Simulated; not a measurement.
Values are calculated unless marked as measured or tabulated.
Numerical settings for neutral moscovium, [Rn] 5f14 6d10 7s2 7p3. Code: a radial shooting solver on a logarithmic mesh with Libxc functionals. Model: Dirac Kohn-Sham, PBE, spin-unpolarised, spherical densities, finite nucleus; open shells fill j = l - 1/2 first; Fermi nuclear charge, rms radius 6.1 fm (estimated from 0.836 A^(1/3) + 0.57 fm). The defaults (mesh step 0.008 in ln r, mesh end at 40 bohr or more with all orbitals vanishing there, Anderson mixing 0.5 over 9 steps, residual threshold near 1e-9 with the energy settled to 1e-9 hartree or 1e-11 of itself, here a cap of 71 iterations) give E = -50979.985 hartree and 7p3/2 at -2.563 eV in 15 iterations. Run on one thread of a shared host, so times are rough (Intel(R) Xeon(R) 6975P-C): 0.17 s of CPU time, 0.17 s wall, 15 iterations on 2440 mesh points. Changes against that run (0 stands for a change within the tolerance of the run):

| setting | iterations | converged | E (mhartree) | e(7p3/2) (meV) | CPU (s) |
|---|---|---|---|---|---|
| mesh step in ln r 0.03 | 15 | yes | +0.0559 | 0 | 0.05 |
| mesh step in ln r 0.003 | 15 | yes | 0 | 0 | 0.44 |
| mesh step in ln r 0.12 | 4 | no | diverged | - | 0.01 |
| mesh end (bohr) 3 | 14 | level above zero | +3.18e+03 | +3.64e+04 | 0.13 |
| mesh end (bohr) 400 | 15 | yes | 0 | 0 | 0.17 |
| residual threshold 1e-16 | 71 | no | 0 | 0 | 0.39 |
| residual threshold 0.01 | 9 | yes | 0 | +1.19 | 0.13 |
| mixing 0.01 | 24 | yes | 0 | 0 | 0.27 |
| linear mixing, mixing 0.8 | 71 | no | 0 | -1.42 | 0.82 |
| linear mixing, mixing 0.2 | 71 | no | 0 | 0 | 0.59 |
| mixing history 3 | 17 | yes | 0 | 0 | 0.18 |
| iteration cap 5 | 5 | no | +0.0759 | -41.1 | 0.08 |

Settled on a wrong energy, with an occupied level pushed above zero by the early mesh end: mesh end (bohr) 3 (+3.18 hartree). Apart from these: no run marked as converged misses the energy by more than 1 mhartree. A mesh that ends early acts as a hard wall.
